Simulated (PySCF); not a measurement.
Intended: C4H9Cl, charge -1, doublet, at the geometry of the source list (a state made from the parent by changing its charge; the spin is typed, not shown lowest) (in this run its highest filled SCF level lies above zero, so its values depend strongly on the basis, on diffuse functions most of all), M06L/STO-3G (PySCF).

PySCF was given this input:
```python
from pyscf import gto, scf, dft

mol = gto.M(
    atom='''
C    -0.29870000    1.42610000   -0.00900000
Cc     0.03130000   -0.01950000    0.33420000
C     1.35980000   -0.44630000   -0.27350000
C    -1.09450000   -0.95900000   -0.07370000
Cl    0.19950000   -0.12440000    2.13160000
H    -0.40810000    1.53000000   -1.08640000
H    -1.22760000    1.72970000    0.46690000
H     0.49440000    2.08950000    0.32670000
H     2.16100000    0.20780000    0.06090000
H     1.60270000   -1.46570000    0.01550000
H     1.29810000   -0.39630000   -1.35850000
H    -1.22680000   -0.92380000   -1.15290000
H    -2.02740000   -0.66720000    0.40190000
H    -0.86380000   -1.98090000    0.21630000
''',
    basis='sto-3g',
    charge=-1,
    spin=1,
    verbose=4,
)

mf = dft.UKS(mol)
mf.xc = 'm06l'
mf.kernel()
```

What the program printed (banner, timings and long lists left out):

```
Traceback (most recent call last):
  File "input.py", line 3, in <module>
  File "site-packages/pyscf/gto/mole.py", line 119, in M
  File "site-packages/pyscf/gto/mole.py", line 2558, in build
  File "site-packages/pyscf/gto/mole.py", line 394, in format_atom
  File "site-packages/pyscf/gto/mole.py", line 394, in <listcomp>
  File "site-packages/pyscf/gto/mole.py", line 373, in str2atm
  File "site-packages/pyscf/data/elements.py", line 1218, in _atom_symbol
RuntimeError: Unsupported atom symbol CC
```

### Question
Why isn't this the intended calculation, and what should change?

### Answer
The element symbol of atom 2 was typed as Cc. The program stops before any SCF cycle: `RuntimeError: Unsupported atom symbol CC`. Mend: type C.
```diff
     atom='''
-C    -0.29870000    1.42610000   -0.00900000
-Cc     0.03130000   -0.01950000    0.33420000
-C     1.35980000   -0.44630000   -0.27350000
-C    -1.09450000   -0.95900000   -0.07370000
-Cl    0.19950000   -0.12440000    2.13160000
-H    -0.40810000    1.53000000   -1.08640000
-H    -1.22760000    1.72970000    0.46690000
-H     0.49440000    2.08950000    0.32670000
-H     2.16100000    0.20780000    0.06090000
-H     1.60270000   -1.46570000    0.01550000
-H     1.29810000   -0.39630000   -1.35850000
-H    -1.22680000   -0.92380000   -1.15290000
-H    -2.02740000   -0.66720000    0.40190000
-H    -0.86380000   -1.98090000    0.21630000
+C    -0.298700    1.426100   -0.009000
+C     0.031300   -0.019500    0.334200
+C     1.359800   -0.446300   -0.273500
+C    -1.094500   -0.959000   -0.073700
+Cl    0.199500   -0.124400    2.131600
+H    -0.408100    1.530000   -1.086400
+H    -1.227600    1.729700    0.466900
+H     0.494400    2.089500    0.326700
+H     2.161000    0.207800    0.060900
+H     1.602700   -1.465700    0.015500
+H     1.298100   -0.396300   -1.358500
+H    -1.226800   -0.923800   -1.152900
+H    -2.027400   -0.667200    0.401900
+H    -0.863800   -1.980900    0.216300
 ''',
```
The mended run converges to -610.83904 Eh.
